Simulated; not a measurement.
Values are calculated unless marked as measured or tabulated.
Trend from Hf+ to Rn+: ionisation energy by Delta-SCF between NIST ground configurations, and size. Code: a radial shooting solver on a logarithmic mesh with Libxc functionals. Model: scalar-relativistic Kohn-Sham, r2SCAN, spin-unpolarised, spherical densities, finite nucleus; meta-GGA in the generalised Kohn-Sham scheme; Fermi nuclear charge, rms radius of each element as measured or else 0.836 A^(1/3) + 0.57 fm.

species       configuration  configuration of the ion  IE (eV)  NIST (eV)       kind  -e(HOMO) (eV)  outermost  <r> outermost (bohr)
Hf+       [Xe] 4f14 5d1 6s2             [Xe] 4f14 5d2   15.412      14.61     theory    10.566 (5d)         6s                  3.14
Ta+       [Xe] 4f14 5d3 6s1             [Xe] 4f14 5d3   14.610       16.2  semi-emp.    10.414 (5d)         6s                  3.09
W+        [Xe] 4f14 5d4 6s1             [Xe] 4f14 5d4   15.334       16.4  semi-emp.    11.713 (5d)         6s                  2.97
Re+       [Xe] 4f14 5d5 6s1             [Xe] 4f14 5d5   15.991       16.6  semi-emp.    12.573 (6s)         6s                  2.87
Os+       [Xe] 4f14 5d6 6s1             [Xe] 4f14 5d6   16.596         17  semi-emp.    13.039 (6s)         6s                  2.77
Ir+       [Xe] 4f14 5d7 6s1             [Xe] 4f14 5d7   17.162       17.0  semi-emp.    13.472 (6s)         6s                  2.69
Pt+           [Xe] 4f14 5d9             [Xe] 4f14 5d8   20.067       18.6       exp.    14.379 (5d)         5d                  1.63
Au+          [Xe] 4f14 5d10             [Xe] 4f14 5d9   21.376      20.20       exp.    15.465 (5d)         5d                  1.56
Hg+      [Xe] 4f14 5d10 6s1            [Xe] 4f14 5d10   18.691     18.757       exp.    14.632 (6s)         6s                  2.49
Tl+                    [Hg]        [Xe] 4f14 5d10 6s1   20.831     20.428       exp.    16.537 (6s)         6s                  2.37
Pb+                [Hg] 6p1                      [Hg]   13.195     15.032       exp.     9.759 (6p)         6p                  2.98
Bi+                [Hg] 6p2                  [Hg] 6p1   15.230     16.703       exp.    11.500 (6p)         6p                  2.78
Po+                [Hg] 6p3                  [Hg] 6p2   17.118         19  semi-emp.    13.137 (6p)         6p                  2.61
At+                [Hg] 6p4                  [Hg] 6p3   18.927      17.88  semi-emp.    14.720 (6p)         6p                  2.46
Rn+                [Hg] 6p5                  [Hg] 6p4   20.693       19.0     theory    16.275 (6p)         6p                  2.34

Reference values: NIST Atomic Spectra Database (exp. = measured, semi-emp. = semi-empirical, theory = theoretical value adopted there). Spin polarisation and multiplet splitting are left out, so open shells lie too high by an amount that depends on their filling. Spin-orbit splitting is averaged out at the scalar-relativistic level.

Beside tabulated values, note that spin-unpolarised runs miss the spin-polarisation part of the exchange energy of open shells, and scalar-relativistic runs lack spin-orbit coupling.

Cost: 30 timed runs behind this took 0.16 to 0.2 s of wall time each (median 0.18 s), on one thread (processor not recorded).
